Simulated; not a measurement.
Reactions of CH5FGeOSi, SMILES `F[CH]1[O][GeH]1[SiH3]`.

Calculated with an electronic-structure code (gas phase, PBE0-D4/def2-TZVP geometries, no zero-point term in ΔE). CCSD(T)/CBS adds triple-zeta CCSD(T) − MP2 to the extrapolated MP2 energy (def2 sets, frozen cores). This one scheme is used for every species, atoms too. No spin–orbit coupling; open shells (•) take unrestricted orbitals. Spin–orbit coupling would lower the free atoms: a little for C, F, O, Si; clearly for Ge. def2 core potentials past Kr. For Ge, In, Se outer-core shells are correlated without core-valence functions, so the limit isn't a true one: a few kJ/mol of doubt a bond, and 10 to 20 or more in all where bonds break to atoms. Scalar relativity is left out up to krypton. Each species was taken in one conformer, which may not be the lowest.

(1) Order these by ΔE at CCSD(T)/CBS, lowest first. (Best estimate.)
A. `F[C@@H]1[O][Ge@H]1[SiH3]` + `C[C](=N)[AlH2]` → `[CH3][Ge@H]1[O][C@@H]1F` + `N=[C]([AlH2])[SiH3]`
B. `F[C@@H]1[O][Ge@H]1[SiH3]` → C• + F• + Ge• + 5 H• + O• + Si•
C. `F[C@@H]1[O][Ge@H]1[SiH3]` + `NBO` → `OBN[SiH3]` + `F[CH]1[O][GeH2]1`
D. `F[C@@H]1[O][Ge@H]1[SiH3]` + H₂ → `F[CH]1[O][GeH2]1` + SiH₄
E. `F[C@@H]1[O][Ge@H]1[SiH3]` + `NC[SeH]` → `NC[Se][SiH3]` + `F[CH]1[O][GeH2]1`
F. `F[C@@H]1[O][Ge@H]1[SiH3]` + `[OH][In]([F])[F]` → `[F][In]([F])[O][SiH3]` + `F[CH]1[O][GeH2]1`
G. `F[C@@H]1[O][Ge@H]1[SiH3]` → `F[CH]1O[SiH2][GeH2]1`

Largest T1 diagnostic: 0.018, for `[OH][In]([F])[F]`.

Results:

(1) G (-26.8 kcal/mol), F (-16.4 kcal/mol), E (-10.1 kcal/mol), C (-4.2 kcal/mol), D (+2.0 kcal/mol), A (+4.8 kcal/mol), B (+777.1 kcal/mol).

Wall-clock times of runs on species here (2 to 11 atoms): PBE0-D4/def2-TZVP relaxation (14 runs), 0.15 to 63 s each; PBE0-D4/def2-TZVP vibrational analysis (12 runs), 0.15 s to 2.8 min each. They ran on 2 to 4 threads of various Arm Neoverse and Intel Xeon processors (where recorded). Some hosts were shared with other jobs. The program was a development build.
